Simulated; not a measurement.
Reactions of CH6AlB, SMILES `C[BH][AlH2]`.

Program: an electronic-structure code. Geometries: PBE0-D4/def2-TZVP. ΔE: electronic, gas phase. CCSD(T)/CBS is the MP2 limit (def2-TZVPP, def2-QZVPP) plus CCSD(T) − MP2 in def2-TZVPP, frozen cores. This one scheme is used for every species. Each species was taken in one conformer, which may not be the lowest.

Task: Order these by ΔE at CCSD(T)/CBS, lowest first. (An estimate is asked.)
A. `C[BH][AlH2]` + `N[SiH2]O[SiH3]` → `[AlH2][NH][SiH2]O[SiH3]` + `BC`
B. `C[BH][AlH2]` + `C=N` → `N=[CH][AlH2]` + `BC`
C. `C[BH][AlH2]` + `C#C` → `C#[C][AlH2]` + `BC`
D. `C[BH][AlH2]` + `O[SiH3]` → `[AlH2][BH]O[SiH3]` + CH₄
E. `C[BH][AlH2]` + CH₃NH₂ → `CBCN` + `[AlH3]`

Result: A (-1.48 eV), D (-1.39 eV), C (-1.02 eV), E (-0.38 eV), B (-0.23 eV).

Largest T1 diagnostic: 0.013, for `[AlH2][BH]O[SiH3]`.

Wall-clock times of runs on species here: PBE0-D4/def2-TZVP vibrational analysis (14 runs), 1.7 s to 3.1 min each. They ran on 2 to 4 threads of various AMD EPYC, Arm Neoverse and Intel Xeon processors (where recorded). Some shared hosts; development build.
